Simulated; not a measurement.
A structure relaxed at PBE0-D4/def2-SVP, charge 0, singlet:

```xyz
20

Al   -1.121    0.600    0.307
Al    1.121   -0.600   -0.308
C    -1.174    2.534    0.023
C    -2.552   -0.541    0.999
C     2.552    0.540   -1.000
C     1.175   -2.534   -0.022
H     0.387    0.170    1.081
H    -0.387   -0.170   -1.082
H    -1.970    2.813   -0.688
H    -1.383    3.071    0.964
H    -0.225    2.925   -0.376
H    -2.860   -0.226    2.010
H    -3.449   -0.489    0.359
H    -2.251   -1.599    1.059
H     2.253    1.600   -1.052
H     3.452    0.482   -0.365
H     2.854    0.231   -2.015
H     0.224   -2.925    0.376
H     1.385   -3.072   -0.962
H     1.969   -2.811    0.691
```

Give its formula, name or SMILES and point group.

(Me2Al-mu-H)2 (C4H14Al2). Point group D2h (tolerance 0.1 Å).

Summarise the bond lengths by kind (pairs closer than 1.2 times the sum of covalent radii, bridged metal pairs left out).

4 × Al–C 1.96 Å; 12 × C–H 1.10 Å; 4 × Al–H 1.75 Å.

Run time: the PBE0-D4/def2-SVP relaxation behind this (20 atoms in its input) took 43 s of wall time on 4 threads of Arm Neoverse V2. Launch command: `dft run in.yaml --threads 4 --pin off --events-out ev --progress --plain --max-ram 4787MiB`. The host was shared with other jobs. The program was a development build.
